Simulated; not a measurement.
Mulliken charges of `FCC=[Se]` from B3LYP/def2-TZVPP (PBE0-D4/def2-TZVP geometry).

| atom | x (Å) | y (Å) | z (Å) | charge (e) |
| --- | --- | --- | --- | --- |
| F1 | -1.461 | 0.792 | 0.210 | -0.219 |
| C2 | -0.120 | 0.571 | 0.297 | 0.142 |
| C3 | 0.327 | -0.689 | -0.335 | -0.191 |
| Se4 | -0.666 | -1.872 | -1.148 | -0.036 |
| H5 | 0.409 | 1.413 | -0.174 | 0.090 |
| H6 | 0.170 | 0.560 | 1.358 | 0.090 |
| H7 | 1.404 | -0.843 | -0.253 | 0.124 |

Q: By hand: the dipole of these point charges (1 e Å = 4.8032 D).

A: Σ q r = (0.491, 0.180, 0.177) e Å, of length 0.552 e Å = 2.65 D.

Q: How does the dipole of the full density compare? (Estimate.)

A: the program gave: (0.493, 0.247, 0.214) e Å, 2.84 D; the point charges give 0.93 times that, at 7° from its direction.

Point charges leave out the atoms' own dipoles, such as those of lone pairs, and Mulliken's split depends on the basis, so the close match here is no proof of good charges.

B3LYP here is the variant with VWN-RPA as its local correlation; programs differ in this.

Wall times of runs on this molecule (7 atoms): PBE0-D4/def2-TZVPP single point, 3.1 s; PBE0-D4/def2-TZVP relaxation, 22 s; PBE0-D4/def2-TZVP vibrational analysis, 1.8 min. They ran on 2 threads of Arm Neoverse V1. The hosts were shared, so the times are rough. The program was a development build.
